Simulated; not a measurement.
Cost and result up the ladder for Ni tetrapyrazinoporphyrazine (C24H8N16Ni) (49 atoms). Charge 0, multiplicity 1. Geometry: r2SCAN-D4/def2-SVP.

```csv
atom,x (Å),y (Å),z (Å)
C1,6.1918,0.5617,-1.4691
C2,5.6928,1.0219,-2.7130
N3,4.3918,1.1202,-2.9883
C4,3.6141,0.7414,-1.9736
C5,4.1073,0.2868,-0.7440
N6,5.4061,0.1851,-0.4597
C7,2.9458,-0.0217,0.0798
N8,3.0618,-0.4743,1.3040
C9,2.0041,-0.7464,2.0281
N10,0.6726,-0.6223,1.6753
C11,-0.0822,-1.0288,2.7605
N12,-1.3874,-1.0758,2.8664
C13,-2.1606,-0.7103,1.8737
N14,-1.7868,-0.2430,0.6269
C15,-2.9457,0.0172,-0.0816
N16,-3.0616,0.4750,-1.3038
C17,-2.0039,0.7494,-2.0270
N18,-0.6724,0.6207,-1.6761
C19,0.0824,1.0277,-2.7612
N20,1.3876,1.0699,-2.8689
C21,2.1608,0.7019,-1.8771
N22,1.7869,0.2377,-0.6291
C23,-0.7974,1.4339,-3.8493
N24,-0.4957,1.8900,-5.0654
C25,-1.5732,2.1648,-5.8013
C26,-2.8994,1.9885,-5.3343
N27,-3.1915,1.5313,-4.1162
C28,-2.1082,1.2594,-3.3879
C29,-4.1072,-0.2953,0.7408
N30,-5.4060,-0.1938,0.4566
C31,-6.1915,-0.5735,1.4650
C32,-5.6923,-1.0361,2.7079
N33,-4.3913,-1.1342,2.9830
C34,-3.6139,-0.7526,1.9693
C35,0.7973,-1.4281,3.8512
N36,0.4952,-1.8807,5.0685
C37,1.5724,-2.1483,5.8074
C38,2.8987,-1.9688,5.3419
N39,3.1912,-1.5156,4.1224
C40,2.1082,-1.2505,3.3912
H41,7.2751,0.5046,-1.3070
H42,6.3942,1.3173,-3.5029
H43,-1.4015,2.5453,-6.8157
H44,-3.7428,2.2342,-5.9911
H45,-7.2748,-0.5167,1.3029
H46,-6.3936,-1.3335,3.4972
H47,1.4005,-2.5252,6.8230
H48,3.7420,-2.2085,6.0012
Ni49,0.0001,-0.0019,-0.0008
```

The program on 4 threads of AMD EPYC 7R13 on a shared host and a share (37 GiB) of an NVIDIA H100 80GB HBM3. Times are rough, and most runs start from the orbitals of an earlier one. No level here is sound enough to serve as a yardstick. Binding counts from free atoms at the same level (C triplet, N quartet, H doublet, Ni triplet; other spins of the atoms weren't run), without zero-point energy or a counterpoise term.

The 6-31G sets use Cartesian d functions. B3LYP takes the VWN-RPA correlation. Single mean-field runs in 6-31G, def2-SVP, def2-TZVP are fitted with def2-universal-jkfit.

Run but left out: HF/6-31G (restricted singlet, unstable in another Hartree–Fock run and untested here); MP2/def2-SVP (restricted singlet, unstable towards broken spin symmetry).

```csv
level,functions,wall time,binding energy per atom (eV),remarks
B3LYP-D4/6-31G,405,11 s,5.30,restricted SCF unstable in HF
PBE-D4/def2-SVP,631,13 s,6.08,restricted SCF unstable in HF
PBE0-D4/def2-SVP,631,13 s,5.80,restricted SCF unstable in HF
PBE0-D4/def2-TZVP,1333,18 s,5.68,restricted SCF unstable in HF
LDA (SPW92)/def2-TZVP,1333,21 s,6.73,restricted SCF unstable in HF
r2SCAN-D4/def2-TZVP,1333,23 s,5.59,restricted SCF unstable in HF
PBE-D4/def2-TZVP (with forces),1333,25 s,5.94,restricted SCF unstable in HF
B97M-V/def2-TZVP (with forces),1333,33 s,5.56,restricted SCF unstable in HF
```
